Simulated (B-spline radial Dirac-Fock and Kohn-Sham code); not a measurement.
## Satellites and hypersatellites of the K lines of Mt⁶⁴⁺

System: the Mt⁶⁴⁺ ion in the configuration [Kr] 4d9 (predicted ground configuration).

Method: relaxed Dirac-Fock hole states (ΔSCF) with Breit and QED corrections and a finite nucleus. Computed with an atomic code on a B-spline grid. Each two-hole energy is an average over J within one jj subconfiguration, not an observable level; in light atoms, where LS coupling holds, the j-resolved values are not observed lines, and for a K spectator the Kα1 hypersatellite is nearly forbidden. Correlation energy is missing from these numbers.

Lines without a spectator: Kα2 (K-L2) 142608.7 eV, Kα1 (K-L3) 151787.6 eV, Kβ3 (K-M2) 168304.8 eV, Kβ1 (K-M3) 170573.9 eV. Shifts in eV with one spectator hole (a dash: not computed, or left out as unreliable):

```tsv
spectator hole	Kα2	Kα1	Kβ3	Kβ1
K (1s)	+1961.5	+2345.7	+2625.1	+2721.1
L2 (2p1/2)	+314.1	+503.3	–	+783.3
L3 (2p3/2)	+119.1	+172.7	+373.8	–
M2 (3p1/2)	–	+94.4	+143.9	+176.8
M3 (3p3/2)	+23.67	–	+80.7	+91.7
M4 (3d3/2)	+5.41	+6.49	–	–
```
